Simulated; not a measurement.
Cost and result for the atomization energy of C$_{2}$H$_{8}$SiSn, SMILES `C=C[SiH2][SnH3]` (12 atoms, 11 bonds).

Cartesian coordinates in Å:
```
C -2.269 0.457 0.674
C -1.066 0.930 0.359
Si 0.522 0.086 0.832
Sn 1.725 -0.798 -1.255
H -2.392 -0.451 1.258
H -3.184 0.957 0.367
H -1.010 1.845 -0.230
H 0.214 -1.046 1.748
H 1.435 1.035 1.528
H 1.964 0.458 -2.391
H 0.804 -2.019 -2.017
H 3.257 -1.453 -0.874
```

The species carries charge 0 and has multiplicity 1. Correlated methods include outer-core shells of Sn, which these sets cover unevenly. Sn takes the def2 core potential. All single points use the PBE0-D4/def2-TZVP geometry. It is one conformer, not always the lowest. Program: an electronic-structure code. All runs use 4 threads of an Intel Xeon 6975P-C on a shared host. Times are those of one run each, without the atoms' runs, and a repeat can differ threefold. Electronic energies, without spin–orbit coupling; frozen cores. CCSD(T)/CBS adds CCSD(T) − MP2 in def2-TZVPP to the MP2 limit, and its time is that of the two runs behind it. T1 = 0.013. With those shells the extrapolation isn't a true limit. B3LYP takes the VWN-RPA correlation (the form of Gaussian; ORCA's B3LYP/G).

CCSD(T)/CBS is a level of theory with its own doubt, some kJ/mol a heavy atom from the limit and from the frozen cores, so smaller differences don't rank the functionals.

| level | functions | wall time | atomization (kcal/mol) | difference from CCSD(T)/CBS | per bond |
| --- | --- | --- | --- | --- | --- |
| PBE-D4/def2-TZVPP (with forces) | 266 | 1.9 s | 931.3 | 0.6 | 0.0 |
| PBE0-D4/def2-TZVPP | 266 | 2.3 s | 924.1 | -6.6 | -0.6 |
| r2SCAN-D4/def2-TZVPP (with forces) | 266 | 2.7 s | 927.4 | -3.3 | -0.3 |
| B3LYP-D4/def2-TZVPP (with forces) | 266 | 3.6 s | 927.2 | -3.5 | -0.3 |
| B2PLYP/def2-TZVPP | 266 | 4.4 s | 914.6 | -16.1 | -1.5 |
| ωB97X-V/def2-TZVPP | 266 | 5 s | 932.8 | 2.1 | 0.2 |
| ωB97M-V/def2-TZVPP (with forces) | 266 | 7 s | 927.9 | -2.8 | -0.3 |
| MP2/def2-QZVPP | 506 | 17 s | 916.0 | -14.7 | -1.3 |
| CCSD(T)/def2-TZVPP | 266 | 64 s | 909.1 | -21.6 | -2.0 |
| CCSD(T)/CBS(def2) | – | 81 s | 930.7 | 0.0 | 0.0 |

The D4 term adds +9.9 kcal/mol with B3LYP and +5.3 kcal/mol with PBE0; it sums over pairs of atoms, weighted by their polarisabilities, and B3LYP, whose exchange is more repulsive, gets the larger term. In def2-TZVPP, CCSD(T) changes the Hartree–Fock value by +216.8 kcal/mol (the triples alone add +11.4 kcal/mol) and MP2 changes it by +210.9 kcal/mol; breaking electron pairs costs correlation energy, which Hartree–Fock lacks. From PBE to PBE0 (25 % exact exchange), in def2-TZVPP and without D4, the atomization energy moves by −6.3 kcal/mol: exact exchange takes away binding that semilocal exchange gives to molecules.

Spin–orbit coupling would lower the free Sn atoms strongly, and the atomization energy with them, by more than many differences here. For some Ge, Se and Sn compounds the MP2-based and the directly extrapolated limit differ by 10 to 25 kJ/mol.
